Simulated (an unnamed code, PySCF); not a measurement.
Sn(Pgl)(OH)3 (C3H6O3Sn), SMILES C#C[CH2][Sn]([OH])([OH])[OH]. Atoms are numbered in the order given.

```xyz
13

C      3.1478    -0.1643     1.4012
C      2.4423     0.3289     0.5462
C      1.5449     0.8753    -0.4443
Sn    -0.4069     0.0035    -0.1609
O     -0.4539    -1.1656     1.4313
O     -1.8724     1.2913     0.1495
O     -0.8071    -0.9977    -1.8113
H      3.8036    -0.5795     2.1441
H      1.8544     0.6279    -1.4713
H      1.4399     1.9673    -0.3577
H      0.4465    -1.3395     1.7373
H     -2.2409     1.1612     1.0326
H     -1.6965    -1.3711    -1.8040
```
Charge 0, spin multiplicity 1.

The structure is a stationary point at PBE0-D3(BJ)/def2-SVP. The def2 effective core potentials stand for the cores of Sn; spin–orbit coupling is left out. Other conformers were not sampled.

Two levels are set side by side: PBE-D3(BJ)/def2-SVP (unnamed code) and PBE0-D3(BJ)/def2-SVP (unnamed code). Each level has its own optimised geometry; the coordinates shown are those of the second. Frequencies come from the Hessian of PySCF at each geometry. Differences are taken from unrounded values.

```tsv
quantity	PBE0-D3(BJ)
mean bond length (Å)	1.409
bond C1–C2 (Å)	1.213
bond C2–C3 (Å)	1.444
bond C3–Sn4 (Å)	2.156
bond Sn4–O5 (Å)	1.976
bond Sn4–O6 (Å)	1.976
bond Sn4–O7 (Å)	1.971
bond C1–H8 (Å)	1.074
bond C3–H9 (Å)	1.101
bond C3–H10 (Å)	1.101
bond O5–H11 (Å)	0.967
bond O6–H12 (Å)	0.966
bond O7–H13 (Å)	0.965
highest harmonic wavenumber (cm⁻¹)	3892
mean harmonic wavenumber (cm⁻¹)	1145
zero-point energy (kcal/mol)	54.01
```

### Question
What does PBE-D3(BJ) give, and how far is it from PBE0-D3(BJ)? (An estimate is asked for; the answer gives what the named calculation found.)

### Answer

```json
[
 {"quantity": "mean bond length (Å)", "PBE-D3(BJ)": "1.426", "PBE-D3(BJ) minus PBE0-D3(BJ)": "0.017"},
 {"quantity": "bond C1–C2 (Å)", "PBE-D3(BJ)": "1.226", "PBE-D3(BJ) minus PBE0-D3(BJ)": "0.013"},
 {"quantity": "bond C2–C3 (Å)", "PBE-D3(BJ)": "1.444", "PBE-D3(BJ) minus PBE0-D3(BJ)": "0.000"},
 {"quantity": "bond C3–Sn4 (Å)", "PBE-D3(BJ)": "2.192", "PBE-D3(BJ) minus PBE0-D3(BJ)": "0.035"},
 {"quantity": "bond Sn4–O5 (Å)", "PBE-D3(BJ)": "2.006", "PBE-D3(BJ) minus PBE0-D3(BJ)": "0.030"},
 {"quantity": "bond Sn4–O6 (Å)", "PBE-D3(BJ)": "2.007", "PBE-D3(BJ) minus PBE0-D3(BJ)": "0.031"},
 {"quantity": "bond Sn4–O7 (Å)", "PBE-D3(BJ)": "2.002", "PBE-D3(BJ) minus PBE0-D3(BJ)": "0.030"},
 {"quantity": "bond C1–H8 (Å)", "PBE-D3(BJ)": "1.081", "PBE-D3(BJ) minus PBE0-D3(BJ)": "0.007"},
 {"quantity": "bond C3–H9 (Å)", "PBE-D3(BJ)": "1.109", "PBE-D3(BJ) minus PBE0-D3(BJ)": "0.008"},
 {"quantity": "bond C3–H10 (Å)", "PBE-D3(BJ)": "1.109", "PBE-D3(BJ) minus PBE0-D3(BJ)": "0.008"},
 {"quantity": "bond O5–H11 (Å)", "PBE-D3(BJ)": "0.981", "PBE-D3(BJ) minus PBE0-D3(BJ)": "0.014"},
 {"quantity": "bond O6–H12 (Å)", "PBE-D3(BJ)": "0.979", "PBE-D3(BJ) minus PBE0-D3(BJ)": "0.013"},
 {"quantity": "bond O7–H13 (Å)", "PBE-D3(BJ)": "0.977", "PBE-D3(BJ) minus PBE0-D3(BJ)": "0.013"},
 {"quantity": "highest harmonic wavenumber (cm⁻¹)", "PBE-D3(BJ)": "3706", "PBE-D3(BJ) minus PBE0-D3(BJ)": "-186"},
 {"quantity": "mean harmonic wavenumber (cm⁻¹)", "PBE-D3(BJ)": "1100", "PBE-D3(BJ) minus PBE0-D3(BJ)": "-45"},
 {"quantity": "zero-point energy (kcal/mol)", "PBE-D3(BJ)": "51.88", "PBE-D3(BJ) minus PBE0-D3(BJ)": "-2.13"}
]
```

Exact exchange shortens and stiffens bonds; PBE has none. Differences between two approximate levels are no errors against the true value.
